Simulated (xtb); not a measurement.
xtb input (GFN2-xTB):

```bash
xtb mol.xyz --gfn 2 --ohess tight --chrg 0 --uhf 1
```
mol.xyz:
```
14

C     -0.66608608     1.56913187    -1.21983733
Si    -0.33714306     0.15250195    -0.18646511
C     -1.91229161    -0.92995314     0.10561985
P      1.23235283    -1.25063302    -1.03364043
P      0.36978427     0.87626119     1.89591356
H     -1.57753447     1.63341413    -1.86546428
H      0.06517822     2.40355345    -1.36914207
H     -2.35042092    -1.27741941    -0.88151658
H     -2.71334446    -0.26201694     0.52987114
H     -1.71260459    -1.73170133     0.69437183
H      0.67903389    -1.26377438    -2.41253726
H      2.12598847    -0.22344688    -1.28137665
H      1.00393003    -0.39976055     2.21102468
H      1.52880784     1.42329515     1.29817372
```

End of the output:

```
Note: The following floating-point exceptions are signalling: IEEE_UNDERFLOW_FLAG IEEE_DENORMAL
normal termination of xtb
   ------------------------------------------------------------------------

         :::::::::::::::::::::::::::::::::::::::::::::::::::::
         ::                  THERMODYNAMIC                  ::
         :::::::::::::::::::::::::::::::::::::::::::::::::::::
         :: total free energy         -15.473567322479 Eh   ::
         ::.................................................::
         :: total energy              -15.531540949744 Eh   ::
         :: zero point energy           0.094721195754 Eh   ::
         :: G(RRHO) w/o ZPVE           -0.036747568489 Eh   ::
         :: G(RRHO) contrib.            0.057973627265 Eh   ::
         :::::::::::::::::::::::::::::::::::::::::::::::::::::

optimized geometry written to: xtbopt.xyz

           -------------------------------------------------
          | TOTAL ENERGY              -15.531540949744 Eh   |
          | TOTAL ENTHALPY            -15.424877929546 Eh   |
          | TOTAL FREE ENERGY         -15.473567322479 Eh   |
          | GRADIENT NORM               0.000159429151 Eh/α |
          | HOMO-LUMO GAP               3.490593970787 eV   |
           -------------------------------------------------

------------------------------------------------------------------------
------------------------------------------------------------------------
 total:
 SCF:
 ANC optimizer:
 analytical hessian:
```
